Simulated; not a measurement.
Program: an electronic-structure code. Geometries: PBE0-D4/def2-TZVP. ΔE: electronic, gas phase. CCSD(T)/CBS adds triple-zeta CCSD(T) − MP2 to the extrapolated MP2 energy (def2 sets, frozen cores). This one scheme is used for every species. DFT in def2-TZVPP. One conformer a species, not always the lowest.

Reaction (ligand exchange at a B–C bond): `O=CCB(F)F` + CH₃OH → `COB(F)F` + `CC=O`

`O=CCB(F)F`:

```xyz
9

O     1.878   -1.280    0.338
C     1.048   -0.734   -0.331
C     0.291    0.487    0.104
B    -1.248    0.237    0.262
F    -1.897   -0.593   -0.533
F    -1.957    0.867    1.176
H     0.781   -1.123   -1.336
H     0.726    0.900    1.014
H     0.379    1.238   -0.695
```

CH₃OH:

Cartesian coordinates in Å:
```
C -0.255 -0.131 -0.211
O 0.833 0.686 0.153
H -0.520 0.126 -1.237
H -1.136 0.040 0.421
H -0.005 -1.199 -0.181
H 1.083 0.478 1.055
```

`COB(F)F`:

Cartesian coordinates in Å:
```
C 0.859 0.457 0.494
O -0.542 0.264 0.420
B -1.118 -0.499 -0.517
F -2.432 -0.631 -0.521
F -0.428 -1.138 -1.454
H 1.068 1.524 0.403
H 1.207 0.110 1.468
H 1.386 -0.085 -0.293
```

`CC=O`:

Z-matrix (Å, degrees):
```
C
C 1 1.494
H 1 1.089 2 111.0
H 1 1.095 2 109.4 3 121.8
H 1 1.095 2 109.4 3 -121.8
O 2 1.200 1 124.8 3 -0.1
H 2 1.113 1 115.0 3 179.9
```

Question: Is it downhill or uphill in electronic energy at CCSD(T)/CBS, and by how much? (Estimate.)

Answer: Computed: Downhill: ΔE = -126.2 kJ/mol.

Question: What do these levels give: PBE-D4, ωB97X-V, PBE, MP2/def2-TZVPP, CCSD/def2-TZVPP, HF/CBS(def2)? (Best estimate.)

Answer: The calculation gave: PBE-D4 -119.3, ωB97X-V -125.9, PBE -120.0, MP2/def2-TZVPP -127.9, CCSD/def2-TZVPP -129.6, HF/CBS(def2) -142.8 kJ/mol.

Largest T1 diagnostic among the species: 0.014.

From PBE to PBE0 (25 % exact exchange), in def2-TZVPP and without D4, ΔE moves by −4.0 kJ/mol. In def2-TZVPP, CCSD(T) changes the Hartree–Fock value by +14.6 kJ/mol (the triples alone add +1.7 kJ/mol) and MP2 changes it by +14.7 kJ/mol.

Wall-clock times of runs on species here (6 to 9 atoms): PBE-D4/def2-TZVPP single point (4 runs), 0.8 to 2.5 s each; PBE0-D4/def2-TZVPP single point (4 runs), 0.75 to 2.8 s each; wB97X-V/def2-TZVPP single point (4 runs), 2 to 8 s each; PBE0-D4/def2-TZVP relaxation (4 runs), 6 to 60 s each; PBE0-D4/def2-TZVP vibrational analysis (3 runs), 21 s to 1.9 min each; CCSD(T)/def2-TZVPP single point (4 runs), 6.5 s to 2.8 min each. They ran on 2 to 4 threads of Arm Neoverse V1 (where recorded). Some hosts were shared, so the times are rough. The program was a development build.
